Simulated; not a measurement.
Mulliken charges of `C#CB[SiH3]` from r2SCAN/def2-TZVPP (PBE0-D4/def2-TZVP geometry).

```tsv
atom	x (Å)	y (Å)	z (Å)	charge (e)
C1	0.237	2.491	-0.296	-0.070
C2	0.534	1.348	-0.027	-0.162
B3	0.852	-0.078	0.291	-0.029
Si4	-0.571	-1.482	0.015	0.205
H5	-0.017	3.500	-0.530	0.240
H6	1.941	-0.344	0.708	0.026
H7	-1.049	-1.444	-1.395	-0.067
H8	-0.105	-2.861	0.318	-0.076
H9	-1.733	-1.175	0.898	-0.067
```

**Question.** By hand: the dipole of these point charges (1 e Å = 4.8032 D).

**Answer.** Σ q r = (-0.004, 0.530, -0.080) e Å, of length 0.536 e Å = 2.57 D.

**Question.** How does the dipole of the full density compare? (Estimate.)

**Answer.** Computed: (-0.006, 0.249, -0.040) e Å, 1.21 D; the point charges give 2.12 times that, at 1° from its direction.

Point charges leave out the atoms' own dipoles, such as those of lone pairs, and Mulliken's split depends on the basis, so the two needn't agree.

Wall-clock times of runs on this molecule (9 atoms): PBE0-D4/def2-TZVPP single point, 2.2 s; PBE0-D4/def2-TZVP relaxation, 13 s; PBE0-D4/def2-TZVP vibrational analysis, 94 s. They ran on 2 threads of Arm Neoverse V2. The hosts were shared, and the program was a development build.
